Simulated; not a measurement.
## Nudged elastic band run: C₂H₉BOSi

The input (input.yaml):

```yaml
crystal:
  periodic: [false, false, false]
  atoms:
    - { symbol: O, position_ang: [-1.582148, 1.857628, 1.332595] }
    - { symbol: C, position_ang: [-0.613288, 0.910321, 0.925409] }
    - { symbol: C, position_ang: [-1.094761, -0.034732, -0.177464] }
    - { symbol: B, position_ang: [-0.117763, -1.094512, -0.778046] }
    - { symbol: Si, position_ang: [1.894225, -1.021045, -0.500271] }
    - { symbol: H, position_ang: [-1.79999, 2.401385, 0.553242] }
    - { symbol: H, position_ang: [0.343458, 1.396721, 0.604415] }
    - { symbol: H, position_ang: [-0.366215, 0.319897, 1.833015] }
    - { symbol: H, position_ang: [-1.321099, 0.553757, -1.112334] }
    - { symbol: H, position_ang: [-2.0836, -0.47591, 0.082811] }
    - { symbol: H, position_ang: [-0.595164, -1.955029, -1.499616] }
    - { symbol: H, position_ang: [2.435153, 0.273936, -1.065765] }
    - { symbol: H, position_ang: [2.23026, -1.012778, 0.973358] }
    - { symbol: H, position_ang: [2.657931, -2.148838, -1.142549] }
basis:
  gaussian: { orbitals: def2-SVP }
hamiltonian:
  xc: pbe
  dispersion: d4
neb:
  order_check: false
  images: 5
  f_tol: 0.03
  max_iterations: 60
  final_atoms:
    - { symbol: O, position_ang: [-0.07833738, 0.6647668, 1.72761238] }
    - { symbol: C, position_ang: [-0.75908534, 0.69021799, -0.78484389] }
    - { symbol: C, position_ang: [-1.87985159, 0.39098626, -1.47959905] }
    - { symbol: B, position_ang: [-0.08904638, -0.26009995, 0.28370385] }
    - { symbol: Si, position_ang: [1.88221359, -0.71785565, 0.01011321] }
    - { symbol: H, position_ang: [-1.0157856, 0.81587861, 1.97297908] }
    - { symbol: H, position_ang: [-0.26238996, 1.65009532, -1.03480125] }
    - { symbol: H, position_ang: [0.30706927, 0.10882938, 2.43716987] }
    - { symbol: H, position_ang: [-2.28678242, 1.04929225, -2.26763225] }
    - { symbol: H, position_ang: [-2.42587922, -0.55296007, -1.3033029] }
    - { symbol: H, position_ang: [-0.74676113, -1.25661608, 0.58710503] }
    - { symbol: H, position_ang: [2.73851507, 0.40457001, -0.53329722] }
    - { symbol: H, position_ang: [2.53708694, -1.11796766, 1.32611003] }
    - { symbol: H, position_ang: [2.06603314, -1.8983362, -0.91251688] }
  initial_path:
    images:
      - { positions_ang: [[-1.582148, 1.857628, 1.332595], [-0.613288, 0.910321, 0.925409], [-1.094761, -0.034732, -0.177464], [-0.117763, -1.094512, -0.778046], [1.894225, -1.021045, -0.500271], [-1.79999, 2.401385, 0.553242], [0.343458, 1.396721, 0.604415], [-0.366215, 0.319897, 1.833015], [-1.321099, 0.553757, -1.112334], [-2.0836, -0.47591, 0.082811], [-0.595164, -1.955029, -1.499616], [2.435153, 0.273936, -1.065765], [2.23026, -1.012778, 0.973358], [2.657931, -2.148838, -1.142549]] }
      - { positions_ang: [[-1.59087738, 1.77925092, 1.32801368], [-0.65787572, 0.81679381, 0.97228686], [-1.06116503, -0.00430619, -0.23391022], [-0.05117478, -1.11925805, -0.72690171], [1.90727867, -0.99437061, -0.58870946], [-1.6441605, 2.42539944, 0.63613748], [0.3375856, 1.26873734, 0.79688321], [-0.78425378, 0.39345526, 1.88328622], [-1.13845667, 0.6543288, -1.09375799], [-2.05874592, -0.41441905, -0.07960921], [-0.55021672, -2.05291586, -1.2680616], [2.37229896, 0.20056902, -1.30610021], [2.28729166, -0.81411581, 0.82323603], [2.6194706, -2.16834802, -1.11399309]] }
      - { positions_ang: [[-1.59960677, 1.70087384, 1.32343236], [-0.70246343, 0.72326663, 1.01916472], [-1.02756905, 0.02611962, -0.29035644], [0.01541344, -1.1440041, -0.67575742], [1.92033235, -0.96769622, -0.67714793], [-1.488331, 2.44941389, 0.71903296], [0.3317132, 1.14075368, 0.98935142], [-1.20229255, 0.46701352, 1.93355744], [-0.95581435, 0.75490059, -1.07518197], [-2.03389185, -0.35292811, -0.24202941], [-0.50526945, -2.15080272, -1.03650721], [2.30944493, 0.12720204, -1.54643542], [2.34432332, -0.61545361, 0.67311407], [2.58101021, -2.18785805, -1.08543718]] }
      - { positions_ang: [[-1.60833615, 1.62249677, 1.31885104], [-0.74705115, 0.62973944, 1.06604259], [-0.99397308, 0.05654543, -0.34680265], [0.08200166, -1.16875015, -0.62461313], [1.93338602, -0.94102183, -0.76558639], [-1.33250151, 2.47342833, 0.80192844], [0.32584081, 1.01277002, 1.18181963], [-1.62033133, 0.54057178, 1.98382865], [-0.77317202, 0.85547239, -1.05660596], [-2.00903777, -0.29143716, -0.40444962], [-0.46032217, -2.24868958, -0.80495281], [2.24659089, 0.05383506, -1.78677062], [2.40135498, -0.41679142, 0.5229921], [2.54254981, -2.20736807, -1.05688127]] }
      - { positions_ang: [[-1.09833656, 1.30325344, 1.45510482], [-0.75106255, 0.64989896, 0.44908043], [-1.28926591, 0.1680257, -0.72440145], [0.02498565, -0.86586675, -0.3218408], [1.91632854, -0.8666331, -0.50701986], [-1.22692954, 1.92091176, 1.19227865], [0.12976388, 1.22521179, 0.442946], [-0.97786446, 0.39665764, 2.13494239], [-1.27770882, 0.92007901, -1.46028139], [-2.14798492, -0.37861146, -0.70406738], [-0.55580182, -1.91799841, -0.34093353], [2.41056562, 0.17074671, -1.36894616], [2.44659897, -0.65051684, 0.79069808], [2.38371092, -2.10435745, -1.00875981]] }
      - { positions_ang: [[-0.58833697, 0.98401012, 1.5913586], [-0.75507394, 0.67005847, -0.16788173], [-1.58455875, 0.27950598, -1.10200025], [-0.03203036, -0.56298335, -0.01906847], [1.89927107, -0.79224437, -0.24845332], [-1.12135757, 1.36839519, 1.58262886], [-0.06631304, 1.43765355, -0.29592762], [-0.33539759, 0.25274351, 2.28605613], [-1.78224562, 0.98468563, -1.86395682], [-2.28693207, -0.46578577, -1.00368514], [-0.65128147, -1.58730724, 0.12308575], [2.57454034, 0.28765836, -0.95112169], [2.49184296, -0.88424225, 1.05840405], [2.22487203, -2.00134683, -0.96063835]] }
      - { positions_ang: [[-0.07833738, 0.6647668, 1.72761238], [-0.75908534, 0.69021799, -0.78484389], [-1.87985159, 0.39098626, -1.47959905], [-0.08904638, -0.26009995, 0.28370385], [1.88221359, -0.71785565, 0.01011321], [-1.0157856, 0.81587861, 1.97297908], [-0.26238996, 1.65009532, -1.03480125], [0.30706927, 0.10882938, 2.43716987], [-2.28678242, 1.04929225, -2.26763225], [-2.42587922, -0.55296007, -1.3033029], [-0.74676113, -1.25661608, 0.58710503], [2.73851507, 0.40457001, -0.53329722], [2.53708694, -1.11796766, 1.32611003], [2.06603314, -1.8983362, -0.91251688]] }
```

Command:

```bash
$ dft run input.yaml --threads 2 --pin off --max-ram 3072MiB --backend cpu --events-out ev --progress --plain --runs-dir out
```

Output, in part (warnings, iteration lines):

```
NEB end point (image 0): max|allowed force component| = 1.989e-2 eV/Å (the criterion of neb.relax_end_points is 1.000e-2)
WARN: NEB end point (image 6): max|allowed force component| = 4.670e-2 eV/Å (the criterion of neb.relax_end_points is 1.000e-2). That is over neb.f_tol: it is no minimum, so the barrier can be far off. Relax it first
NEB iter   1: max|band force component| = 4.472e1 eV/Å  barrier→ = 12.4938 eV  barrier← = 12.5962 eV  Δτ_max = 0.1995 Å  (222 SCF iters)
NEB iter   2: max|band force component| = 5.049e0 eV/Å  barrier→ = 4.5951 eV  barrier← = 4.6975 eV  Δτ_max = 0.2000 Å  (163 SCF iters)
NEB iter   3: max|band force component| = 4.631e0 eV/Å  barrier→ = 3.2840 eV  barrier← = 3.3864 eV  Δτ_max = 0.2000 Å  (165 SCF iters)
NEB iter   4: max|band force component| = 4.010e0 eV/Å  barrier→ = 2.6089 eV  barrier← = 2.7112 eV  Δτ_max = 0.2000 Å  (163 SCF iters)
NEB iter   5: max|band force component| = 3.604e0 eV/Å  barrier→ = 2.6282 eV  barrier← = 2.7305 eV  Δτ_max = 0.1989 Å  (159 SCF iters)
NEB iter   6: max|band force component| = 3.643e0 eV/Å  barrier→ = 2.6894 eV  barrier← = 2.7918 eV  Δτ_max = 0.2000 Å  (151 SCF iters)
NEB iter   7: max|band force component| = 3.060e0 eV/Å  barrier→ = 2.4124 eV  barrier← = 2.5148 eV  Δτ_max = 0.1986 Å  (152 SCF iters)
NEB iter   8: max|band force component| = 2.917e0 eV/Å  barrier→ = 2.4883 eV  barrier← = 2.5907 eV  Δτ_max = 0.2000 Å  (150 SCF iters)
NEB iter   9: max|band force component| = 2.582e0 eV/Å  barrier→ = 2.5582 eV  barrier← = 2.6606 eV  Δτ_max = 0.2000 Å  (152 SCF iters)
NEB iter  10: max|band force component| = 2.629e0 eV/Å  barrier→ = 2.5810 eV  barrier← = 2.6834 eV  Δτ_max = 0.2000 Å  (166 SCF iters)
NEB iter  11: max|band force component| = 2.734e0 eV/Å  barrier→ = 2.5867 eV  barrier← = 2.6891 eV  Δτ_max = 0.1983 Å  (160 SCF iters)
NEB iter  12: max|band force component| = 2.030e0 eV/Å  barrier→ = 2.4340 eV  barrier← = 2.5364 eV  Δτ_max = 0.2000 Å  (156 SCF iters)
NEB iter  13: max|band force component| = 1.489e0 eV/Å  barrier→ = 2.5442 eV  barrier← = 2.6466 eV  Δτ_max = 0.2000 Å  (158 SCF iters)
NEB iter  14: max|band force component| = 1.380e0 eV/Å  barrier→ = 2.3000 eV  barrier← = 2.4024 eV  Δτ_max = 0.1994 Å  (160 SCF iters)
NEB iter  15: max|band force component| = 2.211e0 eV/Å  barrier→ = 1.8757 eV  barrier← = 1.9781 eV  Δτ_max = 0.1014 Å  (153 SCF iters)
NEB iter  16: max|band force component| = 9.602e-1 eV/Å  barrier→ = 1.5277 eV  barrier← = 1.6301 eV  Δτ_max = 0.2000 Å  (151 SCF iters)
NEB iter  17: max|band force component| = 7.707e-1 eV/Å  barrier→ = 1.0868 eV  barrier← = 1.1892 eV  Δτ_max = 0.1989 Å  (157 SCF iters)
NEB iter  18: max|band force component| = 6.900e-1 eV/Å  barrier→ = 0.8345 eV  barrier← = 0.9369 eV  Δτ_max = 0.1996 Å  (153 SCF iters)
NEB iter  19: max|band force component| = 4.150e-1 eV/Å  barrier→ = 0.7546 eV  barrier← = 0.8569 eV  CI = image 4  Δτ_max = 0.1986 Å  (147 SCF iters)
NEB iter  20: max|band force component| = 5.716e-1 eV/Å  barrier→ = 0.7796 eV  barrier← = 0.8819 eV  CI = image 4  Δτ_max = 0.0998 Å  (156 SCF iters)
NEB iter  21: max|band force component| = 1.231e0 eV/Å  barrier→ = 0.8395 eV  barrier← = 0.9419 eV  CI = image 4  Δτ_max = 0.0501 Å  (148 SCF iters)
NEB iter  22: max|band force component| = 1.260e0 eV/Å  barrier→ = 0.8496 eV  barrier← = 0.9520 eV  CI = image 4  Δτ_max = 0.0999 Å  (152 SCF iters)
NEB iter  23: max|band force component| = 1.334e0 eV/Å  barrier→ = 0.8751 eV  barrier← = 0.9774 eV  CI = image 4  Δτ_max = 0.1980 Å  (149 SCF iters)
NEB iter  24: max|band force component| = 8.833e-1 eV/Å  barrier→ = 1.0848 eV  barrier← = 1.1871 eV  CI = image 4  Δτ_max = 0.1952 Å  (154 SCF iters)
NEB iter  25: max|band force component| = 1.041e0 eV/Å  barrier→ = 1.1207 eV  barrier← = 1.2230 eV  CI = image 4  Δτ_max = 0.1000 Å  (154 SCF iters)
NEB iter  26: max|band force component| = 1.069e0 eV/Å  barrier→ = 1.1451 eV  barrier← = 1.2475 eV  CI = image 4  Δτ_max = 0.2000 Å  (150 SCF iters)
NEB iter  27: max|band force component| = 1.119e0 eV/Å  barrier→ = 1.1764 eV  barrier← = 1.2787 eV  CI = image 4  Δτ_max = 0.2000 Å  (147 SCF iters)
NEB iter  28: max|band force component| = 1.540e0 eV/Å  barrier→ = 1.2957 eV  barrier← = 1.3981 eV  CI = image 4  Δτ_max = 0.2000 Å  (150 SCF iters)
NEB iter  29: max|band force component| = 1.883e0 eV/Å  barrier→ = 1.5495 eV  barrier← = 1.6519 eV  CI = image 4  Δτ_max = 0.2000 Å  (153 SCF iters)
NEB iter  30: max|band force component| = 2.571e0 eV/Å  barrier→ = 2.0102 eV  barrier← = 2.1125 eV  CI = image 4  Δτ_max = 0.1957 Å  (160 SCF iters)
NEB iter  31: max|band force component| = 2.624e0 eV/Å  barrier→ = 2.0697 eV  barrier← = 2.1720 eV  CI = image 4  Δτ_max = 0.1970 Å  (153 SCF iters)
NEB iter  32: max|band force component| = 2.778e0 eV/Å  barrier→ = 2.1006 eV  barrier← = 2.2029 eV  CI = image 4  Δτ_max = 0.1948 Å  (150 SCF iters)
NEB iter  33: max|band force component| = 2.602e0 eV/Å  barrier→ = 2.1278 eV  barrier← = 2.2301 eV  CI = image 4  Δτ_max = 0.1963 Å  (146 SCF iters)
NEB iter  34: max|band force component| = 2.802e0 eV/Å  barrier→ = 2.1642 eV  barrier← = 2.2666 eV  CI = image 4  Δτ_max = 0.1974 Å  (160 SCF iters)
NEB iter  35: max|band force component| = 2.537e0 eV/Å  barrier→ = 2.1527 eV  barrier← = 2.2551 eV  CI = image 4  Δτ_max = 0.1985 Å  (152 SCF iters)
NEB iter  36: max|band force component| = 2.377e0 eV/Å  barrier→ = 2.4456 eV  barrier← = 2.5480 eV  CI = image 4  Δτ_max = 0.1948 Å  (156 SCF iters)
NEB iter  37: max|band force component| = 2.178e0 eV/Å  barrier→ = 2.3707 eV  barrier← = 2.4730 eV  CI = image 4  Δτ_max = 0.1968 Å  (155 SCF iters)
NEB iter  38: max|band force component| = 1.736e0 eV/Å  barrier→ = 2.3463 eV  barrier← = 2.4487 eV  CI = image 4  Δτ_max = 0.1999 Å  (153 SCF iters)
NEB iter  39: max|band force component| = 1.655e0 eV/Å  barrier→ = 2.5765 eV  barrier← = 2.6789 eV  CI = image 4  Δτ_max = 0.1906 Å  (163 SCF iters)
NEB iter  40: max|band force component| = 1.254e0 eV/Å  barrier→ = 2.4779 eV  barrier← = 2.5803 eV  CI = image 4  Δτ_max = 0.2000 Å  (161 SCF iters)
NEB iter  41: max|band force component| = 1.580e0 eV/Å  barrier→ = 2.3831 eV  barrier← = 2.4854 eV  CI = image 4  Δτ_max = 0.1976 Å  (155 SCF iters)
NEB iter  42: max|band force component| = 1.096e0 eV/Å  barrier→ = 2.3441 eV  barrier← = 2.4465 eV  CI = image 4  Δτ_max = 0.1589 Å  (158 SCF iters)
NEB iter  43: max|band force component| = 6.679e-1 eV/Å  barrier→ = 2.2689 eV  barrier← = 2.3712 eV  CI = image 4  Δτ_max = 0.1213 Å  (158 SCF iters)
NEB iter  44: max|band force component| = 4.251e-1 eV/Å  barrier→ = 2.2007 eV  barrier← = 2.3030 eV  CI = image 4  Δτ_max = 0.1087 Å  (152 SCF iters)
NEB iter  45: max|band force component| = 5.368e-1 eV/Å  barrier→ = 2.1237 eV  barrier← = 2.2260 eV  CI = image 4  Δτ_max = 0.1388 Å  (141 SCF iters)
NEB iter  46: max|band force component| = 9.886e-1 eV/Å  barrier→ = 2.0487 eV  barrier← = 2.1511 eV  CI = image 4  Δτ_max = 0.1977 Å  (150 SCF iters)
NEB iter  47: max|band force component| = 1.690e0 eV/Å  barrier→ = 1.9670 eV  barrier← = 2.0694 eV  CI = image 4  Δτ_max = 0.0988 Å  (156 SCF iters)
NEB iter  48: max|band force component| = 1.416e0 eV/Å  barrier→ = 1.8260 eV  barrier← = 1.9284 eV  CI = image 4  Δτ_max = 0.1830 Å  (150 SCF iters)
NEB iter  49: max|band force component| = 1.447e0 eV/Å  barrier→ = 1.7254 eV  barrier← = 1.8278 eV  CI = image 4  Δτ_max = 0.1978 Å  (158 SCF iters)
NEB iter  50: max|band force component| = 2.010e0 eV/Å  barrier→ = 2.5189 eV  barrier← = 2.6212 eV  CI = image 4  Δτ_max = 0.1913 Å  (162 SCF iters)
NEB iter  51: max|band force component| = 2.170e0 eV/Å  barrier→ = 2.3518 eV  barrier← = 2.4542 eV  CI = image 4  Δτ_max = 0.1945 Å  (158 SCF iters)
NEB iter  52: max|band force component| = 1.950e0 eV/Å  barrier→ = 2.0897 eV  barrier← = 2.1921 eV  CI = image 4  Δτ_max = 0.1957 Å  (136 SCF iters)
NEB iter  53: max|band force component| = 1.902e0 eV/Å  barrier→ = 1.8975 eV  barrier← = 1.9998 eV  CI = image 4  Δτ_max = 0.1984 Å  (150 SCF iters)
NEB iter  54: max|band force component| = 1.898e0 eV/Å  barrier→ = 1.7406 eV  barrier← = 1.8430 eV  CI = image 4  Δτ_max = 0.1959 Å  (151 SCF iters)
NEB iter  55: max|band force component| = 1.680e0 eV/Å  barrier→ = 1.5719 eV  barrier← = 1.6743 eV  CI = image 4  Δτ_max = 0.1956 Å  (151 SCF iters)
NEB iter  56: max|band force component| = 1.662e0 eV/Å  barrier→ = 1.4622 eV  barrier← = 1.5645 eV  CI = image 4  Δτ_max = 0.1987 Å  (149 SCF iters)
NEB iter  57: max|band force component| = 1.552e0 eV/Å  barrier→ = 1.3295 eV  barrier← = 1.4318 eV  CI = image 4  Δτ_max = 0.2000 Å  (150 SCF iters)
NEB iter  58: max|band force component| = 1.554e0 eV/Å  barrier→ = 1.1610 eV  barrier← = 1.2634 eV  CI = image 4  Δτ_max = 0.1936 Å  (155 SCF iters)
NEB iter  59: max|band force component| = 1.377e0 eV/Å  barrier→ = 1.0562 eV  barrier← = 1.1585 eV  CI = image 4  Δτ_max = 0.1979 Å  (148 SCF iters)
NEB iter  60: max|band force component| = 1.766e0 eV/Å  barrier→ = 0.7533 eV  barrier← = 0.8556 eV  CI = image 4  Δτ_max = 0.1883 Å  (156 SCF iters)
Error: NEB band did not converge after 60 iterations: max|band force component| = 1.77e0 eV/Å (threshold 3.0e-2); raise `neb.max_iterations` in a new run, which can start from the last band evaluated (`neb.initial_path`, with `crystal.atoms` and `neb.final_atoms` set to its first and last images), …
```

The run ended unconverged. The band didn't meet its force threshold, so its energies are provisional: the largest band force was still 1.77 eV/Å, and over the last iterations the top moved between 0.75 and 1.16 eV. Neighbouring images lie up to 3.0 Å apart, so the band is torn or far too coarse. The orbitals stay closed-shell, which can raise the energy where a bond breaks towards radicals; this wasn't checked here.

Final band (atoms are numbered from 1 in the order of the input):

```
image  path coordinate (Å)  energy (kJ/mol)  O1–C2 (Å)  C2–H8 (Å)  C3–B4 (Å)
    0                 0.00              0.0       1.41       1.11       1.56
    1                 1.97              9.3       1.41       1.11       1.57
    2                 3.94             11.1       1.40       1.15       1.56
    3                 5.91              5.0       1.38       1.26       1.59
    4                 7.88             72.7       1.44       1.58       1.67
    5                10.84             71.0       2.78       2.75       2.49
    6                13.80             -9.9       2.60       3.44       2.60
```

Time of the run: 5.5 min on 2 threads of Intel(R) Xeon(R) 6975P-C (Granite Rapids), with other jobs on the host, peak memory 0.17 GiB.
